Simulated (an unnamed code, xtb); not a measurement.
**C3H7Zn+: which of two structures lies lower**

Structure X: a singlet given by its coordinates. Structure Y: a singlet given by its coordinates. Both are isolated ions in the gas phase, relaxed with PBE-D3(BJ)/def2-SVP.

X (Å):

| atom | x (Å) | y (Å) | z (Å) |
| --- | --- | --- | --- |
| C | -0.0127 | 0.7445 | 2.8409 |
| C | 0.5808 | -0.3216 | 1.9609 |
| C | 1.0752 | -1.5865 | 2.6079 |
| Zn | -0.9073 | -0.8791 | 0.5897 |
| H | -0.3930 | 1.6242 | 2.2880 |
| H | 0.8250 | 1.1160 | 3.4815 |
| H | -0.7897 | 0.3643 | 3.5322 |
| H | 1.2687 | 0.0771 | 1.1843 |
| H | 1.4567 | -2.3388 | 1.8919 |
| H | 1.9468 | -1.2876 | 3.2413 |
| H | 0.3374 | -2.0508 | 3.2907 |

Close contacts (Å): C1–C2 1.50, C2–C3 1.50, C2–Zn4 2.10, C1–H5 1.11, C1–H6 1.12, C1–H7 1.11, C2–H8 1.11, C3–H9 1.11, C3–H10 1.12, C3–H11 1.11.

Y (Å):

```xyz
11

C     2.3813    0.9850    0.1894
C     1.0162    0.8278   -0.3513
C    -0.1177    1.4856    0.0887
Zn   -0.6283   -0.1362    1.3695
H     2.8645    0.0026    0.3805
H     2.4424    1.6356    1.0818
H     3.0020    1.4367   -0.6212
H     0.9053    0.1348   -1.2104
H    -0.0299    2.3030    0.8325
H    -1.0367    1.4650   -0.5297
H    -1.1690   -1.1575    2.3646
```

Close contacts (Å): C1–C2 1.48, C2–C3 1.38, C2–Zn4 2.57, C3–Zn4 2.13, C1–H5 1.11, C1–H6 1.11, C1–H7 1.12, C2–H8 1.11, C3–H9 1.11, C3–H10 1.11, Zn4–H11 1.53.

Energies in hartree; the thermal terms are from PBE-D3(BJ)/def2-SVP harmonic frequencies (ideal gas, rigid rotor, one conformer each, 400 K, 1 atm) and include the zero-point energy:

|  | X | Y |
| --- | --- | --- |
| E, CCSD(T)/def2-SVP | −1895.712250 | −1895.711938 |
| E, MP2/def2-SVP | −1895.668140 | −1895.667639 |
| E, MP2/def2-TZVPP | −1896.591336 | −1896.591150 |
| zero-point energy | 0.089427 | 0.084123 |
| H(400 K) − E | 0.100252 | 0.095926 |
| G(400 K) − E | 0.046735 | 0.039989 |

**Question.** Correct the CCSD(T) difference for the basis set by the MP2 change, then work out ΔE, ΔE₀, ΔH and ΔG for X → Y in kJ/mol (1 Eh = 2625.50 kJ/mol) and the equilibrium ratio [Y]/[X].

**Answer.** 1. Differences Y − X: CCSD(T) +0.000312, MP2 in the small set +0.000501, MP2 in the large set +0.000186 Eh.
2. ΔE = +0.000312 + (+0.000186 − (+0.000501)) = −0.000003 Eh = −0.01 kJ/mol.
3. ΔE₀ = ΔE + ΔZPE = −0.000003 + (−0.005304) Eh = −13.93 kJ/mol.
4. ΔH = ΔE + (−0.004326) Eh = −11.37 kJ/mol.
5. ΔG = ΔE + (−0.006746) Eh = −17.72 kJ/mol, so ΔS = (ΔH − ΔG)/T = +15.9 J/(mol K).
6. kT = 1.2667 mEh, so K = [Y]/[X] = exp(−ΔG/kT) = exp(+5.33) ≈ 210.

The sums favour Y, but ΔE leans on the basis-set step (CCSD(T) alone has the other sign or is under 1 kcal/mol), so the order isn't settled. An error of 4 kJ/mol in ΔG would change K by a factor of 3.3. Mirror images and further conformers aren't counted.

Other levels gave ΔE = +14.0 (PBE-D3(BJ)/def2-SVP); −27.0 (HF/def2-SVP); +1.3 (MP2/def2-SVP); +0.8 (CCSD(T)/def2-SVP) kJ/mol. The correlated steps freeze 8 core orbitals; the last core shell of Zn is correlated, in a basis made for valence electrons. Programs: unnamed code.

The unnamed code was a development build.
